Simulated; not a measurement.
The bohrium ion Bh0.625+, 106.375 electrons, occupied as [Rn] 5f14 6d4.375 7s2 (fractional occupations, a model configuration).

Method: scalar-relativistic Kohn-Sham, BLYP, spin-unpolarised, spherical densities, finite nucleus; Fermi nuclear charge, rms radius 5.97 fm (estimated from 0.836 A^(1/3) + 0.57 fm); computed with a radial shooting solver on a logarithmic mesh with Libxc functionals.

Energy parts (hartree):
part                        energy
total                  -41481.1825
kinetic                 52906.1668
electron-nucleus      -108740.5533
Hartree                 14979.6636
exchange-correlation     -626.4596

Orbitals (lengths in bohr, moments of r in powers of bohr; r(90%) holds 90 % of the orbital's charge):
\begin{tabular}{lrrrr}
orbital & occ. & eigenvalue (hartree) & <1/r> & r(90%) \\ \hline
1s & 2 & -6243.046 & 166.8 & 0.0202 \\
2s & 2 & -1243.054 & 39.42 & 0.0707 \\
2p & 6 & -963.5389 & 29.47 & 0.0725 \\
3s & 2 & -328.7602 & 14.21 & 0.172 \\
3p & 6 & -253.6217 & 11.50 & 0.187 \\
3d & 10 & -203.3889 & 10.43 & 0.177 \\
4s & 2 & -91.35386 & 6.229 & 0.356 \\
4p & 6 & -66.98636 & 5.191 & 0.397 \\
4d & 10 & -47.84917 & 4.661 & 0.419 \\
4f & 14 & -29.39993 & 4.313 & 0.415 \\
5s & 2 & -22.54603 & 2.928 & 0.698 \\
5p & 6 & -14.55407 & 2.434 & 0.807 \\
5d & 10 & -7.75801 & 2.064 & 0.938 \\
6s & 2 & -3.78903 & 1.282 & 1.49 \\
6p & 6 & -1.81103 & 0.9810 & 1.91 \\
5f & 14 & -1.53365 & 1.575 & 1.28 \\
7s & 2 & -0.43481 & 0.4555 & 4.03 \\
6d & 4.375 & -0.34804 & 0.6118 & 3.26 \\
\end{tabular}

The highest occupied level is 6d at -9.471 eV. The density falls to 0.001 e/bohr^3 at r = 4.51 bohr. Summed over all electrons, <r^2> = 76.53 bohr^2, which gives a Langevin (diamagnetic) susceptibility term of -60.6 x 10^-6 cm^3/mol.

The run behind this took 0.2 s (wall time) on one thread (processor not recorded).
